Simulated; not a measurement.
Reactions of BClFH$_{4}$NSi (`NB(F)[SiH2]Cl`).

Isolated molecules relaxed with PBE0-D4/def2-TZVP; ΔE leaves out vibrations. CCSD(T)/CBS adds triple-zeta CCSD(T) − MP2 to the extrapolated MP2 energy (def2 sets, frozen cores). This one scheme is used for every species. DFT in def2-TZVPP. def2 core potentials past Kr. For Se, Sn outer-core shells are correlated without core-valence functions, which leaves a few kJ/mol of doubt a bond. Scalar relativity is left out up to krypton. Each species was taken in one conformer, which may not be the lowest.

```tsv
reaction	ωB97X-V (eV)
`NB(F)[SiH2]Cl` + CH₃OH → `OCB(F)[SiH2]Cl` + NH₃	1.42
`NB(F)[SiH2]Cl` + H₂ → `NB(F)[SiH3]` + HCl	0.80
`NB(F)[SiH2]Cl` + H₂O → `NB(O)F` + `[SiH3]Cl`	-1.29
`NB(F)[SiH2]Cl` + `[OH][SnH3]` → `Cl[SiH2][O][SnH3]` + `NBF`	-1.50
`NB(F)[SiH2]Cl` + `COC1OB1F` → `FB1OC1[SiH2]Cl` + `COB(N)F`	-1.68
`NB(F)[SiH2]Cl` → `NBF` + `[SiH]Cl`	1.98
`NB(F)[SiH2]Cl` → `N[SiH](F)BCl`	0.90
`NB(F)[SiH2]Cl` + HCl → `NB(F)Cl` + `[SiH3]Cl`	-1.00
`NB(F)[SiH2]Cl` + CH₄ → `CB(N)[SiH2]Cl` + H–F	1.46
`NB(F)[SiH2]Cl` + `[SeH][SeH]` → `Cl[SiH2][SeH]` + `NB(F)[SeH]`	-1.21
```

(1) Give the CCSD(T)/CBS values in the same order. (Best estimate.)

Largest T1 diagnostic: 0.014, for `COC1OB1F`.

Answers

(1) Computed: 1.43, 0.82, -1.26, -1.56, -1.77, 1.85, 0.84, -0.99, 1.36, -1.31 eV.

Wall times of runs on species here (2 to 12 atoms): PBE0-D4/def2-TZVPP single point (25 runs), 0.05 to 6.5 s each; PBE0-D4/def2-TZVP vibrational analysis (18 runs), 0.15 s to 3.3 min each. They ran on 2 to 4 threads of various AMD EPYC, Arm Neoverse and Intel Xeon processors (where recorded). Some hosts were shared, so the times are rough. The program was a development build.
